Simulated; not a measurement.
**Nudged elastic band run: Be**

input.yaml

```yaml
crystal:
  lattice:
    - [4.58, 0.0, 0.0]
    - [3.435, 5.949595, 0.0]
    - [0.0, 0.0, 15.58843]
  atoms:
    - { symbol: Be, position: [0.0, 0.0, 0.0641501] }
    - { symbol: Be, position: [0.5, 0.0, 0.0641501] }
    - { symbol: Be, position: [0.0, 0.3333333, 0.0641501] }
    - { symbol: Be, position: [0.5, 0.3333333, 0.0641501] }
    - { symbol: Be, position: [0.0, 0.6666667, 0.0641501] }
    - { symbol: Be, position: [0.5, 0.6666667, 0.0641501] }
    - { symbol: Be, position: [-0.17145804, 0.22600471, 0.18115291] }
    - { symbol: Be, position: [0.33567251, 0.22187774, 0.18354719] }
    - { symbol: Be, position: [-0.16291695, 0.55381542, 0.17949545] }
    - { symbol: Be, position: [0.33288793, 0.55343651, 0.17782403] }
    - { symbol: Be, position: [-0.16624659, 0.88867747, 0.17975] }
    - { symbol: Be, position: [0.33045782, 0.8926092, 0.17982745] }
    - { symbol: Be, position: [-0.01471222, 0.01580363, 0.29229114] }
    - { symbol: Be, position: [0.50214558, -0.00612436, 0.30685929] }
    - { symbol: Be, position: [2.778e-05, 0.33364763, 0.29796098] }
    - { symbol: Be, position: [0.49080478, 0.34380352, 0.30247778] }
    - { symbol: Be, position: [-0.00198611, 0.66062344, 0.29036762] }
    - { symbol: Be, position: [0.50962091, 0.66104114, 0.29025509] }
    - { symbol: Be, position: [0.16514215, -0.21710243, 0.38631179] }
basis:
  ecutwfc: 420.0
kpoints:
  mp_grid: { grid: [5, 4, 1] }
hamiltonian:
  xc: pbesol
scf:
  occupations: { method: gaussian, width: 0.05 }
  lower_state_search: "off"
neb:
  images: 5
  f_tol: 0.03
  initial_path: idpp
  max_iterations: 48
  spring: { min: 2.0, max: 10.0 }
  constraints: [{ sites: [0, 1, 2, 3, 4, 5] }]
  final_atoms:
    - { symbol: Be, position: [0.0, 0.0, 0.0641501] }
    - { symbol: Be, position: [0.5, 0.0, 0.0641501] }
    - { symbol: Be, position: [0.0, 0.3333333, 0.0641501] }
    - { symbol: Be, position: [0.5, 0.3333333, 0.0641501] }
    - { symbol: Be, position: [0.0, 0.6666667, 0.0641501] }
    - { symbol: Be, position: [0.5, 0.6666667, 0.0641501] }
    - { symbol: Be, position: [-0.16711209, 0.2201032, 0.17782403] }
    - { symbol: Be, position: [0.33708303, 0.22048211, 0.17949545] }
    - { symbol: Be, position: [-0.1695422, 0.55927589, 0.17982745] }
    - { symbol: Be, position: [0.33375339, 0.55534416, 0.17975] }
    - { symbol: Be, position: [-0.16432751, 0.88854443, 0.18354719] }
    - { symbol: Be, position: [0.32854194, 0.8926714, 0.18115291] }
    - { symbol: Be, position: [-0.00919524, 0.01047021, 0.30247778] }
    - { symbol: Be, position: [0.50002776, 0.00031432, 0.29796098] }
    - { symbol: Be, position: [0.00962089, 0.32770783, 0.29025509] }
    - { symbol: Be, position: [0.49801387, 0.32729013, 0.29036762] }
    - { symbol: Be, position: [0.00214556, 0.66054233, 0.30685929] }
    - { symbol: Be, position: [0.48528776, 0.68247032, 0.29229114] }
    - { symbol: Be, position: [0.66514213, -0.55043574, 0.38631179] }
  order_check: true
```

Command:

```bash
$ dft run input.yaml --threads 1 --pin off --max-ram 3072MiB --backend cpu --events-out ev --progress --plain --runs-dir out
```

Output, in part (warnings, iteration lines):

```
NEB end point (image 0): max|allowed force component| = 2.154e-2 eV/Å (the criterion of neb.relax_end_points is 1.000e-2)
NEB end point (image 6): max|allowed force component| = 2.154e-2 eV/Å (the criterion of neb.relax_end_points is 1.000e-2)
NEB iter   1: max|band force component| = 1.310e0 eV/Å  barrier→ = 0.5733 eV  barrier← = 0.5733 eV  Δτ_max = 0.2000 Å  (60 SCF iters)
NEB iter   2: max|band force component| = 4.761e-1 eV/Å  barrier→ = 0.2350 eV  barrier← = 0.2350 eV  CI = image 3  Δτ_max = 0.2000 Å  (39 SCF iters)
NEB iter   3: max|band force component| = 7.310e-1 eV/Å  barrier→ = 0.1244 eV  barrier← = 0.1244 eV  CI = image 3  Δτ_max = 0.1983 Å  (40 SCF iters)
NEB iter   4: max|band force component| = 4.245e-1 eV/Å  barrier→ = 0.0829 eV  barrier← = 0.0829 eV  CI = image 3  Δτ_max = 0.1978 Å  (36 SCF iters)
NEB iter   5: max|band force component| = 9.538e-1 eV/Å  barrier→ = 0.0691 eV  barrier← = 0.0691 eV  CI = image 3  Δτ_max = 0.1559 Å  (35 SCF iters)
NEB iter   6: max|band force component| = 2.651e-1 eV/Å  barrier→ = 0.0630 eV  barrier← = 0.0630 eV  CI = image 3  Δτ_max = 0.1104 Å  (33 SCF iters)
NEB iter   7: max|band force component| = 7.250e-2 eV/Å  barrier→ = 0.0596 eV  barrier← = 0.0596 eV  CI = image 3  Δτ_max = 0.0876 Å  (32 SCF iters)
NEB iter   8: max|band force component| = 2.894e-2 eV/Å  barrier→ = 0.0565 eV  barrier← = 0.0565 eV  CI = image 3  Δτ_max = 0.0434 Å  (30 SCF iters)
NEB iter   9: max|band force component| = 1.891e-1 eV/Å  barrier→ = 0.0558 eV  barrier← = 0.0558 eV  CI = image 3  Δτ_max = 0.0416 Å  (6 SCF iters)
NEB iter  10: max|band force component| = 1.724e-2 eV/Å  barrier→ = 0.0556 eV  barrier← = 0.0556 eV  CI = image 3  Δτ_max = 0.0198 Å  (27 SCF iters)
NEB iter  11: max|band force component| = 1.547e-1 eV/Å  barrier→ = 0.0556 eV  barrier← = 0.0556 eV  CI = image 3  Δτ_max = 0.0212 Å  (5 SCF iters)
NEB iter  12: max|band force component| = 9.918e-3 eV/Å  barrier→ = 0.0556 eV  barrier← = 0.0556 eV  CI = image 3  CI's point: of a kind that is not told: the force calls were inconclusive, a negative curvature could not be distinguished from the path's own, the only one lies far off the path, or fixed occupations may fill a level only in part  Δτ_max = 0.0000 Å  (274 SCF iters)
```

It converged. The band force fell under the threshold earlier too, but the program's further tests of the path sent the band on. By the program's own check the climbing image is of a kind that is not told: the force calls were inconclusive, a negative curvature could not be distinguished from the path's own, the only one lies far off the path, or fixed occupations may fill a level only in part (lowest curvatures found: -0.10 and 0.13 eV/Å²). Limits of this set-up: coarse k mesh, thin slab, slab without dipole correction.

Final band (atoms are numbered from 1 in the order of the input):

```tsv
image	path coordinate (Å)	energy (eV)	Be13–Be19 (Å)	Be17–Be19 (Å)	Be15–Be19 (Å)
0	0.00	0.000	2.02	2.04	3.73
1	0.62	0.030	2.24	1.98	3.37
2	1.04	0.050	2.53	1.99	3.11
3	1.44	0.056	2.86	2.06	2.84
4	1.79	0.048	3.08	2.19	2.53
5	2.18	0.025	3.27	2.39	2.27
6	2.81	0.000	2.92	2.87	2.03
```

Time of the run: 7 min on 1 thread of AMD EPYC 9R45 96-Core Processor (Zen 5) (shared host), peak memory 1 GiB.
